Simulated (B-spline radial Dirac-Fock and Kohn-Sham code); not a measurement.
# Cf⁶⁺: photoemission with 2330 eV photons

System: Cf⁶⁺, configuration [Rn] 5f6.

The computed values come from an atomic code on a B-spline grid: independent-particle photoionisation in a Dirac-Hartree-Slater potential with a Latter tail, all multipoles, thresholds from Dirac-Fock ΔSCF. The asymmetry parameter β is from the dipole term alone. Kinetic energies are from the vacuum level. Open shells are spread statistically over j, without multiplet splitting.

```
  subshell  electrons  binding (eV)  kinetic (eV)  σ (kb)     β
   N1 (4s)          2        1920.0         410.0    16.1  1.36
N2 (4p1/2)          2        1729.0         601.0    15.3  0.91
N3 (4p3/2)          4        1395.7         934.3    66.3  1.07
N4 (4d3/2)          4        1094.7        1235.3    92.9  0.90
N5 (4d5/2)          6        1034.9        1295.1     136  1.16
N6 (4f5/2)          6         636.8        1693.2     118  1.02
N7 (4f7/2)          8         621.0        1709.0     149  1.03
   O1 (5s)          2         518.9        1811.1    5.88  1.55
O2 (5p1/2)          2         439.0        1891.0    5.74  1.49
O3 (5p3/2)          4         354.8        1975.2    18.7  1.40
O4 (5d3/2)          4         234.3        2095.7    20.2  1.20
O5 (5d5/2)          6         221.4        2108.6    28.7  1.38
O6 (5f5/2)       2.57         92.61        2237.4    6.20  1.13
O7 (5f7/2)       3.43         90.63        2239.4    7.73  1.12
   P1 (6s)          2         144.2        2185.8    1.47  1.58
P2 (6p1/2)          2         115.6        2214.4    1.31  1.56
P3 (6p3/2)          4         97.89        2232.1    3.95  1.45
```

Branching ratios of the spin-orbit partners (statistical value in brackets): 4p 4.32 (2.00), 4d 1.46 (1.50), 4f 1.26 (1.33), 5p 3.26 (2.00), 5d 1.42 (1.50), 5f 1.25 (1.33), 6p 3.02 (2.00).
